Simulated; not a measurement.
Reactions of `C#CCCCl`.

Gas-phase electronic energies from the program, PBE0-D4/def2-TZVP geometries. CCSD(T)/CBS adds triple-zeta CCSD(T) − MP2 to the extrapolated MP2 energy (def2 sets, frozen cores). This one scheme is used for every species. Triplets are unrestricted, without spin–orbit coupling. Elements past krypton have def2 core potentials. For I outer-core shells are correlated without core-valence functions, which leaves a few kJ/mol of doubt a bond. One conformer a species, not always the lowest.

Question: Order these by ΔE at CCSD(T)/CBS, lowest first. (An estimate is asked.)
A. `C#CCCCl` + `BS` → `BSC#C` + `CCCl`
B. `C#CCCCl` → `C=C=CCCl`
C. `C#CCCCl` + H–F → `FCCCl` + `C#C`
D. `C#CCCCl` + H₂S → `C#CCCS` + HCl
E. `C#CCCCl` → `C#CCCl` + `[CH2]` (triplet)
F. `C#CCCCl` + HI → `ClCCI` + `C#C`

Answer: D (-11.5 kJ/mol), B (+0.4 kJ/mol), F (+15.0 kJ/mol), A (+58.6 kJ/mol), C (+68.3 kJ/mol), E (+453.8 kJ/mol).

Largest T1 diagnostic: 0.015, for `BS`.

Wall times of runs on species here: PBE0-D4/def2-TZVP relaxation (15 runs), 0.6 to 32 s each. They ran on 2 to 4 threads of various AMD EPYC, Arm Neoverse and Intel Xeon processors (where recorded), plus one NVIDIA H100 GPU for one of the runs. Some shared hosts and GPUs; development build.
